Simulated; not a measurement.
One change: `N[Si](N)(F)F` becomes `N[Si](N)(F)CF`.

PBE0-D4/def2-TZVP geometries, multiplicity 1. Each molecule was computed in one conformer, which needn't be the lowest.

```
                                                                                  property  `N[Si](N)(F)F`
                                                         HOMO energy (PBE/def2-TZVPP) / eV           -6.58
                                                   HOMO–LUMO gap (ωB97M-V/def2-TZVPP) / eV           12.66
                                                      HOMO–LUMO gap (PBE0/def2-TZVPP) / eV            8.82
ideal-gas entropy at 298 K and 1 bar (rigid rotor, harmonic PBE0-D4/def2-TZVP) / J/(mol·K)             324
                                                     HOMO–LUMO gap (B3LYP/def2-TZVPP) / eV            8.18
                                                       HOMO energy (B3LYP/def2-TZVPP) / eV           -7.86
```

Q: Give the same properties after the change, and the shifts. (Estimate.)

A: Computed: 
```json
{"property": "HOMO energy (PBE/def2-TZVPP) / eV", "`N[Si](N)(F)CF`": "-6.17", "shift": "0.41"}
{"property": "HOMO–LUMO gap (ωB97M-V/def2-TZVPP) / eV", "`N[Si](N)(F)CF`": "12.22", "shift": "-0.44"}
{"property": "HOMO–LUMO gap (PBE0/def2-TZVPP) / eV", "`N[Si](N)(F)CF`": "8.47", "shift": "-0.35"}
{"property": "ideal-gas entropy at 298 K and 1 bar (rigid rotor, harmonic PBE0-D4/def2-TZVP) / J/(mol·K)", "`N[Si](N)(F)CF`": "374", "shift": "50"}
{"property": "HOMO–LUMO gap (B3LYP/def2-TZVPP) / eV", "`N[Si](N)(F)CF`": "7.88", "shift": "-0.30"}
{"property": "HOMO energy (B3LYP/def2-TZVPP) / eV", "`N[Si](N)(F)CF`": "-7.43", "shift": "0.43"}
```

With PBE0 the HOMO rises by 0.47 eV and the LUMO rises by 0.12 eV, so the gap narrows by about 0.35 eV. PBE moves the HOMO by 0.41 eV and ωB97M-V by 0.52 eV. The zero-point energy changes by 70.3 kJ/mol with +9 modes.

B3LYP here is the variant with VWN-RPA as its local correlation; programs differ in this.

Positive LUMOs are unbound, so they and the gaps depend on the basis.

Wall-clock times of runs on species here (9 to 12 atoms): PBE0-D4/def2-TZVPP single point (2 runs), 12 to 14 s each; B97M-V/def2-TZVPP single point (2 runs), 18 to 23 s each; wB97M-V/def2-TZVPP single point (2 runs), 32 to 35 s each; PBE0-D4/def2-TZVP relaxation (2 runs), 1.8 to 2.9 min each; PBE0-D4/def2-TZVP vibrational analysis (2 runs), 5.9 to 6.4 min each. They ran on 4 threads of various AMD EPYC, Arm Neoverse and Intel Xeon processors. The hosts were shared with other jobs. The program was a development build.
